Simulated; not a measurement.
The numbers below are computed, except where a source is named.
At+, configuration [Hg] 6p4. Level of theory: scalar-relativistic Kohn-Sham, SCAN, spin-polarised, spherical densities, finite nucleus; open shells are filled with parallel spins first (spin-orbit coupling, left out, can overturn this in heavy ions); meta-GGA in the generalised Kohn-Sham scheme; Fermi nuclear charge, rms radius 5.5391 fm (a radial shooting solver on a logarithmic mesh with Libxc functionals).

Local quantities along the radius. ELF = 1/(1 + alpha^2) is the electron localisation function; alpha = (tau - tau_W)/tau_unif compares the Pauli kinetic energy density with that of the uniform gas (summed over spins). tau is taken from the large components.

```
   r/bohr * ELF (the largest magnitude, 0.999, reaches the edge; | marks zero)
 0.001701 |                                                      *
 0.001981 |                                                      *
 0.002306 |                                                      *
 0.002684 |                                                      *
 0.003125 |                                                      *
 0.003638 |                                                      *
 0.004235 |                                                      *
 0.004891 |                                                      *
 0.005694 |                                                      *
 0.006629 |                                                     *
 0.007717 |                                                     *
 0.008984 |                                                   *
  0.01046 |                                                *
  0.01218 |                                           *
  0.01418 |                                   *
   0.0165 |                          *
  0.01906 |                   *
  0.02219 |                 *
  0.02583 |                    *
  0.03007 |                          *
    0.035 |                                  *
  0.04075 |                                       *
  0.04744 |                                        *
  0.05523 |                                     *
   0.0643 |                             *
  0.07425 |                     *
  0.08644 |                  *
   0.1006 |                        *
   0.1172 |                                 *
   0.1364 |                                      *
   0.1588 |                                    *
   0.1848 |                          *
   0.2152 |                *
   0.2505 |                  *
   0.2893 |                             *
   0.3368 |                                     *
   0.3921 |                                      *
   0.4565 |                                *
   0.5314 |                     *
   0.6186 |                *
   0.7202 |                       *
   0.8384 |                                  *
    0.976 |                                    *
    1.127 |                               *
    1.312 |                       *
    1.528 |                    *
    1.778 |                      *
     2.07 |                               *
     2.41 |                                    *
    2.806 |                                     *
    3.267 |                                 *
    3.803 |                      *
    4.392 |          *
    5.113 |  *
    5.952 |*
    6.929 *
    8.067 *
```

On this mesh the ELF has minima near r = 0.022, 0.086, 0.22, 0.62, 1.5 bohr, which separate the shells, and maxima near 0.047 (0.74), 0.14 (0.71), 0.39 (0.71), 0.98 (0.67), 2.8 (0.68).

The calculation behind this took 0.35 s on one thread of Arm Neoverse V2. The host was shared, so the time is rough.
